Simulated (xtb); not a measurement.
Intended: acetone (C3H6O), singlet, at a GFN2-xTB geometry, GFN2-xTB run with xtb.

The xtb input:
```
$ xtb mol.xyz --gfn 2 --chrg 0 --uhf 0 --json

# file mol.xyz
11

O    -0.00202356    0.00502782    1.40163302
C    -0.00028613    0.00071094    0.19819253
C    -0.00598572    1.26596943   -0.62421820
C     0.00777494   -1.27041500   -0.61510003
H     0.00018810    2.13672408    0.02569315
H    -0.00028442   -2.13648476    0.04102096
H    -0.89240581    1.29081337   -1.25420279
H     0.86770223    1.28962202   -1.27163889
H     0.89601009   -1.29976872   -1.24232811
H    -0.86404026   -1.29872071   -1.26485435
```

It wrote (shortened):

```
########################################################################
[ERROR] Program stopped due to fatal error
-2- reading geometry input 'mol.xyz' failed
-1- Error: Atom number missmatch in xyz file
 --> mol.xyz:1:1-2
  |
1 | 11
  | ^^ found 10 atoms in input
  |
########################################################################
```

Problem. Diagnose this run.

Solution. The first line of the XYZ file counts one atom too many. The program stops before any SCF cycle: `-1- Error: Atom number missmatch in xyz file`. Mend: give the true count.
```diff
 # file mol.xyz
-11
+10
```
The mended run converges to -13.53414 Eh.
